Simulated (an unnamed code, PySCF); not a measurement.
Gas-phase reaction 4 R1 + R2 → 4 P1 + P2, each structure at its B3LYP-D3(BJ)/def2-SVP stationary point, reached from a drawn start (curvature not checked).
P1, H2 (SMILES [H][H]) (charge 0, multiplicity 1):
```xyz
2

H      0.00000     0.00000     0.38043
H      0.00000     0.00000    -0.38043
```
R1: H2O (SMILES O), charge 0, multiplicity 1.
R2, SiH4 (SMILES [SiH4]) (charge 0, multiplicity 1):
| atom | x (Å) | y (Å) | z (Å) |
|---|---|---|---|
| Si | 0.0000 | 0.0000 | 0.0000 |
| H | 0.8605 | 0.8605 | 0.8605 |
| H | -0.8605 | -0.8605 | 0.8605 |
| H | -0.8605 | 0.8605 | -0.8605 |
| H | 0.8605 | -0.8605 | -0.8605 |
P2: H4O4Si (SMILES O[Si](O)(O)O), charge 0, multiplicity 1.

P less R. No zero-point or thermal terms. One arrangement of each flexible species, with no search for the lowest.

Programs: the unnamed code with Gaussian orbitals; PySCF for the D3/D4 terms. Each number belongs to the level named beside it.

```tsv
level	reaction energy (kcal/mol)
HF/cc-pV(D+d)Z	-65.85
HF/cc-pV(Q+d)Z	-81.35
r2SCAN/def2-TZVPP	-88.99
r2SCAN-D3(BJ)/def2-TZVPP	-89.54
B3LYP/def2-TZVPP	-80.71
B3LYP-D4/def2-TZVPP	-85.18
PBE0/def2-TZVPP	-76.93
PBE0-D3(BJ)/def2-TZVPP	___
wB97M-V/def2-TZVPP	___
```

Task: Some entries are withheld; supply them.

Result: 
- PBE0-D3(BJ)/def2-TZVPP, reaction energy (kcal/mol): -78.56
- wB97M-V/def2-TZVPP, reaction energy (kcal/mol): -86.10
